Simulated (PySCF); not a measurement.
Two species compared at the same levels of theory.

First species: C6H11N3O.
Numbering: `[CH3:1][CH2:2][CH2:3][n:4]1[cH:5][c:6]([O:7][CH3:8])[n:9][n:10]1` (hydrogens: H11, H12, H13 on C1; H14, H15 on C2; H16, H17 on C3; H18 on C5; H19, H20, H21 on C8)

Second species: C4H11NOSi2.
SMILES: `C[C@@H](C#N)O[SiH2]C[SiH3]`

Levels: PBE0/pcSseg-1 for dipole moment, HOMO energy, LUMO energy and HOMO–LUMO gap; GFN2-xTB for rotational constant A and rotational constant C. Geometries: GFN2-xTB. All species are isolated and taken at one optimised geometry, non-relativistic unless stated. Electronic properties by PySCF.

Dipoles, sizes and rotational constants follow the conformer. The torsions of the flexible species, by atom-mapped SMILES:
- `[CH3:1][CH2:2][CH2:3][n:4]1[cH:5][c:6]([O:7][CH3:8])[n:9][n:10]1`: C1–C2–C3–N4 -66°, C2–C3–N4–C5 90°, C5–C6–O7–C8 179°
- `[CH3:1][C@@H:2]([C:3]#[N:4])[O:5][SiH2:6][CH2:7][SiH3:8]`: C1–C2–O5–Si6 86°, C2–O5–Si6–C7 173°, O5–Si6–C7–Si8 -57°

```tsv
property	column X	column Y
dipole moment	4.30 D	3.05 D
HOMO energy	-8.64 eV	-6.45 eV
LUMO energy	-0.03 eV	0.03 eV
HOMO–LUMO gap	8.61 eV	6.48 eV
rotational constant A	2.042 GHz	3.406 GHz
rotational constant C	0.598 GHz	0.658 GHz
```

Task: Which column belongs to which species?

Result: Column X is the second species and column Y the first. The first has 21 atoms and 76 electrons, the second 19 and 78.

Task: How does each property change from the first species to the second?

Result: dipole moment +1.25 D; HOMO energy -2.19 eV; LUMO energy -0.06 eV; HOMO–LUMO gap +2.13 eV; rotational constant A -1.364 GHz; rotational constant C -0.060 GHz.

On the first: The dipole equals about 10.2 × 10⁻³⁰ C·m (1 D = 3.33564 × 10⁻³⁰ C·m).

On the second: A dipole of 4.30 D is allowed in C1, and pure rotational transitions are dipole-allowed. In atomic units the dipole is 1.69 e·bohr (1 au = 2.5417 D).

Timing: of two timed runs behind this (PBE0/pcSseg-1 NMR shielding; inputs of 19 to 21 atoms), the shorter took 37 s of wall time and the longer 51 s, on one thread of Arm Neoverse V2 (where recorded). Some hosts were shared with other jobs, which can slow a run.
